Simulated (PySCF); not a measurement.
# Ions at one geometry of [Ra(mal)]+

PySCF 2.14.0, RKS PBE0, Ra CRENBL with ECP78, O def2-SVP, C def2-SVP, H def2-SVP; non-relativistic Hamiltonian with scalar-relativistic core potentials where named; density fitting; no spin-orbit coupling; singlets restricted, open shells unrestricted. The geometry is relaxed for charge +1, singlet, vacuum:

```xyz
9

Ra    0.0000    0.0000   -0.4083
O     1.4357    0.0000    1.6173
O    -1.4357    0.0000    1.6173
C     1.2396    0.0000    2.8706
C    -1.2396    0.0000    2.8706
C     0.0000    0.0000    3.5225
H     2.1425    0.0000    3.5106
H    -2.1425    0.0000    3.5106
H     0.0000    0.0000    4.6134
```

Energies count from the relaxed state; an electron taken off or put on is at rest in vacuum. Charges and spins are Mulliken's.

```csv
state,energy (eV),spin squared,charge on Ra1 (e),spin on Ra1 (e),dipole about the centre of mass (D)
"charge +1, singlet, vacuum",0.00,0.00,1.51,0.00,4.20
"charge 0, doublet, vacuum",-4.34,0.75,0.60,1.00,1.03
```

Question: What does the state charge +2, doublet, vacuum give?

Answer: energy (eV) 12.24, spin squared 0.77, charge on Ra1 (e) 1.69, spin on Ra1 (e) 0.00, dipole about the centre of mass (D) 5.63.

With an electron taken off (doublet) the charges change, summed by element, by Ra +0.18 e, O +0.26 e, C +0.27 e, H +0.29 e. The vertical ionisation energy is 12.24 eV, against −ε(HOMO) = 10.21 eV of the relaxed state. The level lies 2.0 eV too high, as is usual for semilocal functionals and global hybrids, which keep a self-interaction error.

With an electron put on (doublet) the charges change, summed by element, by Ra -0.91 e, O +0.05 e, C -0.02 e, H -0.12 e. The vertical electron affinity is 4.34 eV, against −ε(LUMO) = 5.49 eV of the relaxed state.

Open shells may have lower solutions than those found.

Cost: 4 timed runs behind this (inputs of 9 atoms) needed 4.5 to 40 s of wall time each, on 2 threads of Intel Xeon Platinum 8488C (Sapphire Rapids). The hosts were shared, so the times are rough.
